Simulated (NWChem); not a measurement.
Species: InH3OF2; SMILES of its parts O.[F][InH][F]

```xyz
7

In    -0.4485    -0.1689     0.0000
H     -1.7340    -1.2846     0.0000
F      0.2924     0.8434     1.5709
F      0.2924     0.8434    -1.5709
O      1.8311    -0.6851     0.0000
H      1.9003    -0.0696     0.7751
H      1.9003    -0.0696    -0.7751
```
Atoms are numbered in this order, from 1.

Structure relaxed at the PBE-D3(BJ)/def2-SVP level. def2 effective core potentials on In; no spin-orbit coupling.

Symmetry labels are those of Cs in the frame above (b1 and b2, or b-type labels, depend on it).

**Question.** List the 6 lowest vertical singlet excitations from CAM-B3LYP/def2-SVP with def2 effective core potentials on In, TDA (NWChem).

**Answer.** 
```tsv
state	energy (eV)	oscillator strength	symmetry	leading excitation (squared amplitude)
S1	7.17	0.016	a"	HOMO−2 → LUMO (0.82)
S2	7.23	0.084	a'	HOMO → LUMO (0.76)
S3	7.25	0.000	a"	HOMO−3 → LUMO (0.92)
S4	7.35	0.039	a'	HOMO−1 → LUMO (0.85)
S5	7.86	0.042	a'	HOMO → LUMO+1 (0.72)
S6	8.09	0.020	a"	HOMO−5 → LUMO (0.43)
```
